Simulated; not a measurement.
Computed order of ionisation of thorium. At each step one electron was removed from each of the four highest sub-shells of the ion before, moves of one valence electron (up to charge 6) and the configuration listed by NIST were tried, and the lowest configuration was kept. Code: a radial shooting solver on a logarithmic mesh with Libxc functionals. Model: Dirac Kohn-Sham, relativistic LDA (MacDonald-Vosko exchange, VWN5 correlation), spin-unpolarised, spherical densities, finite nucleus; Fermi nuclear charge, rms radius of each element as measured or else 0.836 A^(1/3) + 0.57 fm. Sub-shells are occupied by j as written (lower j first in brackets).

species    lowest configuration found                                               NIST configuration  margin to the next tried (eV)  IE (eV)  NIST IE (eV)       kind
Th        [Rn] 6d(3/2: 2, 5/2: 0) 7s2                                                             same                          0.215    5.949         6.307       exp.
Th+       [Rn] 5f(5/2: 1, 7/2: 0) 7s2                 [Rn] 6d(3/2: 1, 5/2: 0) 7s2 lies 0.664 eV higher                          0.664   12.466          12.1       exp.
Th2+      [Rn] 5f(5/2: 1, 7/2: 0) 7s1  [Rn] 5f(5/2: 1, 7/2: 0) 6d(3/2: 1, 5/2: 0) lies 0.099 eV higher                          0.099   18.156         18.32  semi-emp.
Th3+          [Rn] 5f(5/2: 1, 7/2: 0)                                                             same                          2.048   29.826         28.65       exp.
Th4+                             [Rn]                                                             same                         16.619   58.800            58     theory
Th5+          [Hg] 6p(1/2: 2, 3/2: 3)                                                             same                          8.974   70.793            69     theory
Th6+          [Hg] 6p(1/2: 2, 3/2: 2)                                                             same                          9.489   83.171            82     theory
Th7+          [Hg] 6p(1/2: 2, 3/2: 1)                                                             same                         10.024   95.885            95     theory
Th8+          [Hg] 6p(1/2: 2, 3/2: 0)                                                             same                         10.584   120.05           118     theory
Th9+          [Hg] 6p(1/2: 1, 3/2: 0)                                                             same                         18.953   134.56           133     theory
Th10+                            [Hg]                                                             same                         19.472   169.29           165     theory
Th11+              [Xe] 4f14 5d10 6s1                                                             same                         55.526   185.26           181     theory
Th12+                  [Xe] 4f14 5d10                                                             same                         58.266   262.58           262     theory
Th13+    [Xe] 4f14 5d(3/2: 4, 5/2: 5)                                                             same                          7.626   287.03           285     theory

Reference values: NIST Atomic Spectra Database (exp. = measured, semi-emp. = semi-empirical, theory = theoretical value adopted there). Spin polarisation and multiplet splitting are left out, so open shells lie too high by an amount that depends on their filling.

Beside tabulated values, note that spin-unpolarised runs miss the spin-polarisation part of the exchange energy of open shells.

Timing: 15 timed runs behind this took 0.12 to 2.4 s of wall time each (median 0.13 s), on one thread (processor not recorded).
